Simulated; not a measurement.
Correlation energies from several functionals, in hartree. Species: Zn29+ 1s1; Am2+ [Rn] 5f7. Calculated with a radial shooting solver on a logarithmic mesh with Libxc functionals: non-relativistic Kohn-Sham, exchange-only PBE, spin-polarised, spherical densities, point nucleus. Every spin shell is full or empty, so the densities are truly spherical. Functionals are evaluated on that one density, not self-consistently.

functional	Zn29+	Am2+
PW92	-0.065542	-9.9546
PZ	-0.066348	-9.9583
Chachiyo	-0.065275	-9.8445
PBEsol	-0.0086483	-6.6230
PW91	-0.010929	-6.3603
AM05	-0.057122	-9.4168
TPSS	0	-5.9346
SCAN	0	-5.9915
B95	0	-7.4220
Tao-Mo	0	-5.8232

Time and hardware: of two timed runs behind this, the shorter took 0.07 s of wall time and the longer 0.47 s, on one thread (processor not recorded).
